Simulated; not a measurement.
Values are calculated unless marked as measured or tabulated.
Og, configuration [Rn] 5f14 6d10 7s2 7p6 (a chosen configuration; the ground configuration is not known). Code: a radial shooting solver on a logarithmic mesh with Libxc functionals. Model: Dirac Kohn-Sham, exchange-only B88, spin-unpolarised, spherical densities, point nucleus.

Normalised radial functions P(r) = r R(r) (large component), r in bohr:

```
   r/bohr * 6p3/2, o 6d5/2 (the largest magnitude, 1.17, reaches the edge; | marks zero, & curves that meet)
 0.001533                             &
 0.002112                             &
 0.002908                             o*
 0.004005                             o*
 0.005515                             o *
 0.007595                             o  *
  0.01046                             o   *
   0.0144                             |o   *
  0.01984                             |o    *
  0.02732                             |  o  *
  0.03762                             |  *o
  0.05181                           * |     o
  0.07078                      *      |     o
  0.09747                      *      |  o
   0.1342                         o   | *
   0.1848                    o        |          *
   0.2546                         o   |   *
   0.3506                 *           |       o
   0.4828                 *           |           o
   0.6648                            o|         *
   0.9156           o                 |                          *
    1.261      o                      |                     *
    1.736             o               |        *
    2.391                      o      | *
    3.293                           o *
    4.535                             &
    6.245                             &
      8.6                             &
```

6p3/2: eigenvalue -95.147 eV, 4 radial nodes at r = 0.0454, 0.126, 0.277, 0.584 bohr, <r> = 1.06 bohr, 90 % of the charge inside 1.49 bohr. 6d5/2: eigenvalue -30.948 eV, 3 radial nodes at r = 0.113, 0.284, 0.649 bohr, <r> = 1.35 bohr, 90 % of the charge inside 1.96 bohr.

The calculation behind this took 0.23 s (wall time) on one thread of Intel Xeon Platinum 8375C. The host was shared with other jobs.
